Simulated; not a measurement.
Values are calculated unless marked as measured or tabulated.
Pb+, configuration [Hg] 6p1 (the NIST ground configuration). Level of theory: non-relativistic Kohn-Sham, PBE, spin-polarised, spherical densities, point nucleus; open shells are filled with parallel spins first (spin-orbit coupling, left out, can overturn this in heavy ions); relativity is left out, which matters for an element this heavy (a radial shooting solver on a logarithmic mesh with Libxc functionals).

Normalised radial functions P(r) = r R(r), r in bohr:

r           6s up  6s down
0.002872   0.0411   0.0416
0.003893   0.0509   0.0515
0.005318   0.0609   0.0616
0.007208   0.0685   0.0694
0.009847   0.0705   0.0714
0.01335    0.0616   0.0623
0.01823    0.0355   0.0359
0.02471   -0.0089  -0.0090
0.03376   -0.0663  -0.0671
0.04612   -0.1103  -0.1116
0.0625    -0.1005  -0.1017
0.08539   -0.0097  -0.0098
0.1157     0.1169   0.1183
0.1581     0.1569   0.1588
0.2143     0.0121   0.0122
0.2927    -0.2001  -0.2026
0.3967    -0.1826  -0.1847
0.542      0.1252   0.1269
0.7345     0.3565   0.3606
1.003      0.1719   0.1726
1.36      -0.3029  -0.3083
1.858     -0.6761  -0.6817
2.538     -0.6962  -0.6933
3.44      -0.4524  -0.4481
4.699     -0.1795  -0.1799
6.369     -0.0424  -0.0425
8.701     -0.0046  -0.0047

6s up: eigenvalue -16.603 eV, 5 radial nodes at r = 0.0234, 0.0874, 0.218, 0.486, 1.13 bohr, <r> = 2.53 bohr, 90 % of the charge inside 3.67 bohr. 6s down: eigenvalue -15.907 eV, 5 radial nodes at r = 0.0234, 0.0874, 0.218, 0.486, 1.13 bohr, <r> = 2.52 bohr, 90 % of the charge inside 3.67 bohr.

Time and hardware: the calculation behind this took 0.23 s (wall time) on one thread (processor not recorded).
